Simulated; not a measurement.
Results at the PBE0-D4/def2-TZVP geometry: LUMO energy (ωB97M-V/def2-TZVPP) 1.16 eV; HOMO energy (PBE/def2-TZVPP) -6.27 eV; HOMO energy (B3LYP/def2-TZVPP) -7.56 eV.

Each molecule was computed in one conformer, which needn't be the lowest.

Which molecule gave them?
A. `C#[C][Ti]([OH])([OH])[OH]`
B. `[F][Ti]([F])([F])[F]`
C. `C[O][Ti]([OH])([F])[F]`
D. `CC(C)[O][Ti]([OH])([OH])[O]C(C)C`

D. The others give `C#[C][Ti]([OH])([OH])[OH]`: 0.32, -6.55, -7.53; `[F][Ti]([F])([F])[F]`: -0.70, -10.42, -12.22; `C[O][Ti]([OH])([F])[F]`: 0.57, -7.61, -8.99.

B3LYP here is the variant with VWN-RPA as its local correlation; programs differ in this.

Wall times of runs on species here: PBE0-D4/def2-TZVP vibrational analysis (2 runs), 43 s to 2 min each. They ran on 4 to 8 threads of Arm Neoverse V1. Shared hosts; development build.
